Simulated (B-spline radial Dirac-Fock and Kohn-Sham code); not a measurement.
**Es⁴⁺: non-radiative channels of the 4d5/2 vacancy**

System: Es⁴⁺, configuration [Rn] 5f9, inside a Watson sphere of charge -4 and radius 2.4 Å (a model of the Madelung potential; inside it an electron's potential energy is raised by 24.0 eV).

These are calculated numbers from a radial B-spline solver; the model is independent-particle rates on relativistic LDA orbitals of the hole state (multipoles up to L = 3, Coulomb Auger matrix elements, transition energies from Dirac-Fock). Kinetic energies are configuration averages from the vacuum level; the two-hole energies are estimated from single-hole states.

```
transition  kinetic energy (eV)  width (meV)  share (%)
   N5-N7O2                 4.40         1060       15.4
   N5-N6O3                79.31          112        1.6
   N5-N7O3                96.30          852       12.4
   N5-N6O5                216.9          764       11.1
   N5-N7O4                219.7          855       12.5
   N5-N7O5                234.0         1490       21.6
   N5-N7P1                316.2          184        2.7
   N5-O1O5                344.7         96.2        1.4
   N5-N7P2                344.9          166        2.4
   N5-N7P3                362.9          134        2.0
   N5-N7O7                371.5         94.2        1.4
   N5-O2O5                425.9         90.9        1.3
   N5-O3O5                517.6          118        1.7
   N5-O4O5                638.4          120        1.8
   N5-O5O5                652.4          133        1.9
   N5-O5O7                788.8         83.8        1.2
```

Coster-Kronig rates are the weakest part of this model and often come out 1.5 to 2.5 times too large. Channels within a few eV of threshold rest on estimated energies and may be closed in reality. The listed channels hold 93 % of the non-radiative rate. Summed by principal shells, of 6.86 eV in all: NNO 78.0 %, NOO 13.3 %, NNP 7.7 %, NOP 1.0 %.
